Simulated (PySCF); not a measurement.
chloro(chlorosilylmethyl)silane (CH6Cl2Si2), SMILES [SiH2](C[SiH2]Cl)Cl.

Geometry optimised at PBE0-D3(BJ)/def2-SVP. The values are those of a single conformer.

Two levels are set side by side: PBE/def2-TZVP (PySCF) and B3LYP/def2-TZVP (PySCF). Same geometry, gas phase. Differences are taken from unrounded values.

```tsv
quantity	PBE
orbital gap (eV)	6.29
highest occupied level (eV)	-7.35
lowest empty level (eV)	-1.05
dipole moment (D)	1.60
mean polarisability (bohr³)	88.5
```

Task: These are the PBE values. What does B3LYP give? (An estimate is asked for; the answer gives what the named calculation found.)

Result: 
```
quantity                     B3LYP  PBE minus B3LYP
---------------------------  -----  ---------------
orbital gap (eV)              8.06            -1.77
highest occupied level (eV)  -8.42             1.07
lowest empty level (eV)      -0.35            -0.70
dipole moment (D)             1.66            -0.06
mean polarisability (bohr³)   85.5              2.9
```

Without exact exchange PBE keeps part of each electron's self-repulsion, which lifts occupied levels and narrows the gap. PBE's more diffuse valence density responds more strongly to a field. Differences between two approximate levels are no errors against the true value.

Rough cost on one machine, each run with all the roots and properties that it gave: B3LYP against PBE within a factor of 2.
